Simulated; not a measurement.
B4+, 1 electrons, occupied as 1s0.75 2p0.25 (fractional occupations, a model configuration). Method: Dirac Kohn-Sham, PBE, spin-unpolarised, spherical densities, point nucleus; open shells fill j = l - 1/2 first; computed with a radial shooting solver on a logarithmic mesh with Libxc functionals.

Normalised radial functions P(r) = r R(r) (large component), r in bohr:

```
   r/bohr * 1s1/2, o 2p1/2 (the largest magnitude, 1.64, reaches the edge; | marks zero, & curves that meet)
  0.01775 o           *
  0.01954 o            *
  0.02134 o             *
  0.02349 o               *
  0.02586 o                *
  0.02846 o                  *
  0.03133 o                   *
  0.03449 o                     *
  0.03766 o                      *
  0.04146 |o                       *
  0.04563 |o                         *
  0.05023 |o                           *
  0.05529 |o                              *
  0.06038 |o                                *
  0.06646 |o                                  *
  0.07316 |o                                    *
  0.08053 | o                                     *
  0.08864 | o                                        *
   0.0968 | o                                          *
   0.1066 |  o                                           *
   0.1173 |  o                                             *
   0.1291 |   o                                              *
   0.1421 |    o                                              *
   0.1552 |    o                                               *
   0.1708 |     o                                               *
    0.188 |      o                                               *
    0.207 |        o                                             *
   0.2278 |         o                                            *
   0.2508 |          o                                          *
   0.2739 |            o                                      *
   0.3015 |             o                                   *
   0.3318 |               o                              *
   0.3653 |                 o                         *
   0.4021 |                   o                   *
   0.4391 |                     o              *
   0.4833 |                       o       *
    0.532 |                         o *
   0.5856 |                       *   o
   0.6446 |                   *        o
   0.7039 |               *             o
   0.7748 |           *                  o
   0.8529 |        *                      o
   0.9388 |      *                       o
    1.033 |    *                         o
    1.128 |  *                         o
    1.242 | *                        o
    1.367 |*                       o
    1.505 |*                    o
    1.657 *                  o
    1.824 *               o
    1.991 *            o
    2.192 *         o
    2.413 *      o
    2.656 *    o
    2.924 *  o
    3.193 * o
    3.514 *o
    3.869 *o
```

1s1/2: eigenvalue -310.41 eV, 0 radial nodes, <r> = 0.302 bohr, 90 % of the charge inside 0.537 bohr. 2p1/2: eigenvalue -66.275 eV, 0 radial nodes, <r> = 1.09 bohr, 90 % of the charge inside 1.75 bohr.

Run time: the calculation behind this took 0.05 s of wall time on one thread (processor not recorded).
